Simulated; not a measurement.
Species: Cf3+. Configuration: [Xe] 4f14 5d10 5f9 6s1.5 6p6 7p0.5 (fractional occupations, a model configuration).

All-electron calculation, Dirac Kohn-Sham, SOGGA, spin-unpolarised, spherical densities, finite nucleus; open shells fill j = l - 1/2 first; Fermi nuclear charge, rms radius 5.84 fm (estimated from 0.836 A^(1/3) + 0.57 fm). Program: a radial shooting solver on a logarithmic mesh with Libxc functionals.

Energy parts (hartree):
| part | energy |
|---|---|
| total | -33064.2766 |
| kinetic | 41962.1710 |
| electron-nucleus | -86610.0752 |
| Hartree | 12113.1342 |
| exchange-correlation | -529.5066 |

Orbitals (lengths in bohr, moments of r in powers of bohr; r(max) is where P^2 peaks; r(90%) holds 90 % of the orbital's charge):
1s1/2: occ. 2; eigenvalue (hartree) -4964.742; <r^4> 1.393e-07; r(max) 0.007216; <1/r> 137.7; r(90%) 0.0231
2s1/2: occ. 2; eigenvalue (hartree) -951.2098; <r^4> 0.00001826; r(max) 0.04399; <1/r> 35.36; r(90%) 0.0814
2p1/2: occ. 2; eigenvalue (hartree) -920.6848; <r^4> 0.00001019; r(max) 0.03075; <1/r> 35.40; r(90%) 0.0700
2p3/2: occ. 4; eigenvalue (hartree) -727.2684; <r^4> 0.00002158; r(max) 0.04050; <1/r> 24.53; r(90%) 0.0848
3s1/2: occ. 2; eigenvalue (hartree) -245.7575; <r^4> 0.0006480; r(max) 0.1246; <1/r> 12.77; r(90%) 0.198
3p1/2: occ. 2; eigenvalue (hartree) -231.5058; <r^4> 0.0005412; r(max) 0.1148; <1/r> 12.69; r(90%) 0.190
3p3/2: occ. 4; eigenvalue (hartree) -186.2086; <r^4> 0.0009329; r(max) 0.1340; <1/r> 9.807; r(90%) 0.217
3d3/2: occ. 4; eigenvalue (hartree) -163.6117; <r^4> 0.0005803; r(max) 0.1025; <1/r> 9.712; r(90%) 0.193
3d5/2: occ. 6; eigenvalue (hartree) -154.7710; <r^4> 0.0006751; r(max) 0.1075; <1/r> 9.170; r(90%) 0.201
4s1/2: occ. 2; eigenvalue (hartree) -65.70884; <r^4> 0.01274; r(max) 0.2765; <1/r> 5.480; r(90%) 0.414
4p1/2: occ. 2; eigenvalue (hartree) -59.09845; <r^4> 0.01272; r(max) 0.2716; <1/r> 5.376; r(90%) 0.415
4p3/2: occ. 4; eigenvalue (hartree) -46.91292; <r^4> 0.02067; r(max) 0.3081; <1/r> 4.386; r(90%) 0.468
4d3/2: occ. 4; eigenvalue (hartree) -36.41134; <r^4> 0.02088; r(max) 0.2949; <1/r> 4.213; r(90%) 0.471
4d5/2: occ. 6; eigenvalue (hartree) -34.22369; <r^4> 0.02376; r(max) 0.3051; <1/r> 4.022; r(90%) 0.486
4f5/2: occ. 6; eigenvalue (hartree) -20.38377; <r^4> 0.02275; r(max) 0.2556; <1/r> 3.778; r(90%) 0.482
4f7/2: occ. 8; eigenvalue (hartree) -19.78421; <r^4> 0.02419; r(max) 0.2600; <1/r> 3.706; r(90%) 0.489
5s1/2: occ. 2; eigenvalue (hartree) -15.88348; <r^4> 0.2120; r(max) 0.5648; <1/r> 2.479; r(90%) 0.832
5p1/2: occ. 2; eigenvalue (hartree) -13.18171; <r^4> 0.2464; r(max) 0.5770; <1/r> 2.369; r(90%) 0.865
5p3/2: occ. 4; eigenvalue (hartree) -10.07816; <r^4> 0.4050; r(max) 0.6504; <1/r> 1.992; r(90%) 0.979
5d3/2: occ. 4; eigenvalue (hartree) -6.10733; <r^4> 0.6343; r(max) 0.6913; <1/r> 1.773; r(90%) 1.10
5d5/2: occ. 6; eigenvalue (hartree) -5.64488; <r^4> 0.7337; r(max) 0.7145; <1/r> 1.698; r(90%) 1.14
6s1/2: occ. 1.5; eigenvalue (hartree) -3.20176; <r^4> 4.847; r(max) 1.183; <1/r> 1.047; r(90%) 1.82
6p1/2: occ. 2; eigenvalue (hartree) -2.38279; <r^4> 7.410; r(max) 1.278; <1/r> 0.9378; r(90%) 2.03
6p3/2: occ. 4; eigenvalue (hartree) -1.86046; <r^4> 13.51; r(max) 1.475; <1/r> 0.7836; r(90%) 2.36
5f5/2: occ. 6; eigenvalue (hartree) -1.34520; <r^4> 4.127; r(max) 0.8572; <1/r> 1.202; r(90%) 1.74
5f7/2: occ. 3; eigenvalue (hartree) -1.28037; <r^4> 4.650; r(max) 0.8744; <1/r> 1.170; r(90%) 1.79
6d3/2: occ. 0; eigenvalue (hartree) -0.94459; <r^4> 50.71; r(max) 1.897; <1/r> 0.5657; r(90%) 3.31
7s1/2: occ. 0; eigenvalue (hartree) -0.91646; <r^4> 135.2; r(max) 2.731; <1/r> 0.4293; r(90%) 4.20
6d5/2: occ. 0; eigenvalue (hartree) -0.90155; <r^4> 59.51; r(max) 1.979; <1/r> 0.5407; r(90%) 3.44
7p1/2: occ. 0.5; eigenvalue (hartree) -0.72191; <r^4> 239.7; r(max) 3.142; <1/r> 0.3704; r(90%) 4.85
7p3/2: occ. 0; eigenvalue (hartree) -0.63471; <r^4> 377.6; r(max) 3.584; <1/r> 0.3268; r(90%) 5.43
6f5/2: occ. 0; eigenvalue (hartree) -0.36465; <r^4> 929.2; r(max) 4.206; <1/r> 0.2576; r(90%) 6.86
6f7/2: occ. 0; eigenvalue (hartree) -0.36223; <r^4> 960.9; r(max) 4.257; <1/r> 0.2560; r(90%) 6.92

The highest occupied level is 7p1/2 at -19.644 eV. The configuration is held as typed, so some empty levels lie below it. Summed over all electrons, <r^2> = 53.89 bohr^2, which gives a Langevin (diamagnetic) susceptibility term of -42.7 x 10^-6 cm^3/mol.

Time and hardware: the calculation behind this took 0.3 s (wall time) on one thread (processor not recorded).
